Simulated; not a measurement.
Reactions of `[AlH2][NH][SiH2]CCl`.

Computed with an electronic-structure code on PBE0-D4/def2-TZVP structures; ΔE is electronic, products minus reactants. CBS: MP2 limit from def2 TZ/QZ plus the TZ coupled-cluster correction, frozen cores. This one scheme is used for every species, atoms too. For atomizations the MP2-based limit and the directly extrapolated one differ by several kJ/mol either way, and by 10 to 25 for some Ge, Se and Sn compounds, so smaller differences from it don't rank the levels. Functionals use def2-TZVPP. No spin–orbit coupling; open shells (•) take unrestricted orbitals. Spin–orbit coupling would lower the free atoms: a little for Al, C, Cl, Si. For Se outer-core shells are correlated without core-valence functions, so the limit isn't a true one: a few kJ/mol of doubt a bond, and 10 to 20 or more in all where bonds break to atoms. Scalar relativity is left out up to krypton. Each species was taken in one conformer, which may not be the lowest. Close contacts that the SMILES don't draw, and that count in the energies: Cl···Al 2.61 Å in `[AlH2][NH][SiH2]CCl`.

```
                                                               reaction  PBE-D4 (kcal/mol)  CCSD(T)/CBS(def2) (kcal/mol)
        `[AlH2][NH][SiH2]CCl` + H₂Se → `ClC[SiH2][SeH]` + `[NH2][AlH2]`                0.2                           1.1
                       `[AlH2][NH][SiH2]CCl` → `[CH3][AlH][NH][SiH2]Cl`              -39.2                         -41.4
              `[AlH2][NH][SiH2]CCl` + H₂O → `O[SiH2][NH][AlH2]` + `CCl`              -19.7                         -22.3
  `[AlH2][NH][SiH2]CCl` + `N=C(N)O` → `N=C(O)[NH][AlH2]` + `N[SiH2]CCl`                3.5                           2.2
 `[AlH2][NH][SiH2]CCl` + `N=C(N)O` → `N/C(O)=[N]\[AlH2]` + `N[SiH2]CCl`                2.0                           2.5
                      `[AlH2][NH][SiH2]CCl` → `[NH2][AlH][CH2][SiH2]Cl`              -29.1                         -29.8
`[AlH2][NH][SiH2]CCl` + `N[SiH2]F` → `F[SiH2][NH][AlH2]` + `N[SiH2]CCl`                4.4                           3.3
                           `[AlH2][NH][SiH2]CCl` → `C[SiH](N)[AlH][Cl]`              -29.2                         -27.4
               `[AlH2][NH][SiH2]CCl` → Al• + C• + Cl• + 7 H• + N• + Si•              932.8                         930.5
            `[AlH2][NH][SiH2]CCl` + HCl → `ClC[SiH2]Cl` + `[NH2][AlH2]`               -6.9                          -6.6
```

Largest T1 diagnostic: 0.018, for Al•.

Wall times of runs on species here (2 to 12 atoms): PBE-D4/def2-TZVPP single point (18 runs), 0.25 to 5.5 s each; PBE0-D4/def2-TZVPP single point (18 runs), 0.2 to 7.5 s each; PBE0-D4/def2-TZVP relaxation (18 runs), 0.65 s to 5.7 min each; PBE0-D4/def2-TZVP vibrational analysis (12 runs), 0.8 s to 4 min each; CCSD(T)/def2-TZVPP single point (18 runs), 0.25 s to 4.2 min each. They ran on 2 to 4 threads of various AMD EPYC, Arm Neoverse and Intel Xeon processors (where recorded). Some hosts were shared, and the program was a development build.
